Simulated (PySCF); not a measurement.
Quadrupole couplings in TcMe(CO)5 (SMILES [CH3][Tc](<-[C-]#[O+])(<-[C-]#[O+])(<-[C-]#[O+])(<-[C-]#[O+])<-[C-]#[O+])

Cartesian coordinates in Å; atom numbers follow the order of the lines, from 1:
```xyz
15

Tc    0.0066   -0.0111   -0.4762
C    -0.0263    0.0105    1.7865
H     0.9633    0.2519    2.1993
H    -0.3316   -0.9652    2.1906
H    -0.7362    0.7621    2.1614
C     0.0173   -0.0087   -2.4365
O     0.0214   -0.0024   -3.5810
C     1.9807   -0.0080   -0.3000
O     3.1087   -0.0071   -0.1412
C    -1.9692   -0.0217   -0.3059
O    -3.0971   -0.0289   -0.1469
C     0.0040    1.9634   -0.2986
O     0.0035    3.0911   -0.1378
C     0.0116   -1.9868   -0.3118
O     0.0105   -3.1154   -0.1578
```

Method: field gradients with picture change at PBE0/pcSseg-1 (x2c-TZVPall-2c with s functions decontracted on Tc), spin–orbit X2C-1e with SNSO screening, isolated molecule, Gaussian nuclear model, structure from PBE0-D3(BJ)/def2-SVP; PySCF integrals, density fitting.

Quadrupole moments (barn): 99Tc -0.129, 17O -0.02558. Density functionals give field gradients at transition metals only roughly, most of all for d10 centres.

Q: Give Vzz, the asymmetry η and eQq/h.

A: 
| nucleus | atoms | Vzz (au) | η | eQq/h (MHz) |
| --- | --- | --- | --- | --- |
| 99Tc | Tc1 | -0.942 | 0.00 | 28.6 |
| 17O | O7 | -0.215 | 0.00 | 1.29 |
| 17O | O9/O11/O13/O15 | -0.289 | 0.52 | 1.74 |

Q: What do the heavy atoms' gradients become without picture change?

A: 
```json
{"atoms": "Tc1", "with picture change": "-0.942", "without": "-0.940"}
```

Vzz in au. Without picture change the untransformed operator acts on decoupled orbitals, whose amplitude near the nucleus is too large, though p and d parts of opposite sign can make the total fall.

Time and hardware: a run of the PySCF calculation behind this (15 atoms in its input) took 14 min on one thread of Arm Neoverse V2, with a peak memory of 2.2 GiB. The host was shared with other jobs.
